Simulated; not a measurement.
A nudged elastic band was laid between two geometries of Cl2H2Sn + H2O (8 atoms, charge 0, multiplicity 1).

These are results of an electronic-structure code, RKS PBE0-D4/def2-SVP, not measurements.

- movable images: 5
- climbing image: yes
- spring: 5.0 eV/Å²
- optimiser: quadratic models (default)
- start path: through a guess of the saddle point
- force threshold: 0.05 eV/Å
- iteration limit: 60
- end points: relaxed

Image 0:

```xyz
8
Properties=species:S:1:pos:R:3
Sn -0.102 0.205 0.135
H 0.009 0.709 1.752
Cl 1.991 -0.157 -0.928
H -0.793 1.359 -0.929
Cl -1.564 -1.633 -0.222
O 1.000 -1.843 1.410
H 1.776 -1.957 0.843
H 0.381 -2.531 1.126
```

Image 6:

```xyz
8
Properties=species:S:1:pos:R:3
Sn -0.132 -0.473 -0.789
H 1.248 -0.247 3.707
Cl 1.901 -0.027 -1.848
H -1.023 0.933 -0.466
Cl -1.285 -1.950 -2.184
O 0.237 -1.387 0.911
H 0.773 -2.184 0.810
H 0.977 -0.515 3.046
```

(1) Which bonds break or form, and what moves?

(2) What energy profile does the band end with?

(3) What is the geometry of the highest image?

## Answers

(1) Bonds broken: Sn1–H2, O6–H8. Bonds formed: Sn1–O6, H2–H8. Cl2H2Sn + H2O becomes Cl2H2OSn + H2.

(2) The forces met the threshold. The highest image is number 3 of 0 to 6, 1.70 eV above the first end and 1.23 eV above the last; the last end lies 0.47 eV above the first. Neighbouring images differ by up to 1.3 eV, so the band resolves the path poorly. A vibrational analysis at the climbing image gives one clearly imaginary mode, 1351i cm⁻¹: a first-order saddle point. The orbitals stay closed-shell, which can raise the energy where a bond breaks towards radicals; this wasn't checked here.

| image | path coordinate (Å) | energy (eV) | Sn1–H2 (Å) | O6–H8 (Å) | Sn1–O6 (Å) |
| --- | --- | --- | --- | --- | --- |
| 0 | 0.00 | 0.00 | 1.70 | 0.97 | 2.65 |
| 1 | 1.52 | 0.12 | 1.70 | 0.96 | 2.76 |
| 2 | 3.03 | 0.38 | 1.72 | 0.96 | 2.64 |
| 3 | 4.55 | 1.70 | 2.05 | 1.21 | 2.12 |
| 4 | 5.96 | 0.52 | 2.97 | 2.20 | 1.97 |
| 5 | 7.38 | 0.48 | 3.91 | 2.46 | 1.97 |
| 6 | 8.80 | 0.47 | 4.71 | 2.42 | 1.97 |

(3) 
```xyz
8
Properties=species:S:1:pos:R:3:forces:R:3
Sn 0.123 -0.299 -0.154 0.00 0.00 0.00
H 0.960 0.281 1.626 -0.01 0.00 0.00
Cl 1.978 0.375 -1.395 0.01 0.01 -0.01
H -1.143 0.823 0.052 0.00 0.00 0.00
Cl -0.875 -1.932 -1.545 0.00 0.00 0.00
O 0.641 -1.785 1.265 -0.01 0.01 0.01
H 0.139 -2.577 1.512 0.00 0.00 0.00
H 0.873 -0.735 1.826 0.01 -0.02 -0.01
```

The run took 6.7 min on 2 threads of Arm Neoverse V2, with other jobs on the host, peak memory 0.24 GiB.
